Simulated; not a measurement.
Results of a calculation; reference values are marked as such.
All-electron atom: Md+ in [Rn] 5f12 7s2 (not the ground configuration). Code: a radial shooting solver on a logarithmic mesh with Libxc functionals. Model: scalar-relativistic Kohn-Sham, r2SCAN, spin-polarised, spherical densities, finite nucleus; open shells are filled with parallel spins first (spin-orbit coupling, left out, can overturn this in heavy ions); meta-GGA in the generalised Kohn-Sham scheme; Fermi nuclear charge, rms radius 5.89 fm (estimated from 0.836 A^(1/3) + 0.57 fm).

Unscreened Slater integrals over Kohn-Sham orbitals (cm^-1). They are taken over the spin-up orbitals.

integral,value
"F0(7s,7s)",60351
"F0(7s,5f)",76564
"G3(7s,5f)",3772.4
"F0(7s,6p)",73793
"G1(7s,6p)",7606.3
"F0(5f,5f)",193840
"F2(5f,5f)",96011
"F4(5f,5f)",62725
"F6(5f,5f)",46086
"F0(5f,6p)",147630
"F2(5f,6p)",62939
"G2(5f,6p)",38844
"G4(5f,6p)",28949
"F0(6p,6p)",128670
"F2(6p,6p)",70177

Derived for the open shells (J is the average intra-shell exchange parameter used in DFT+U). 5f: F4/F2 = 0.653, F6/F2 = 0.480, J = (286 F2 + 195 F4 + 250 F6)/6435 = 7958 cm^-1.

Timing: the run behind this took 0.34 s (wall time) on one thread (processor not recorded).
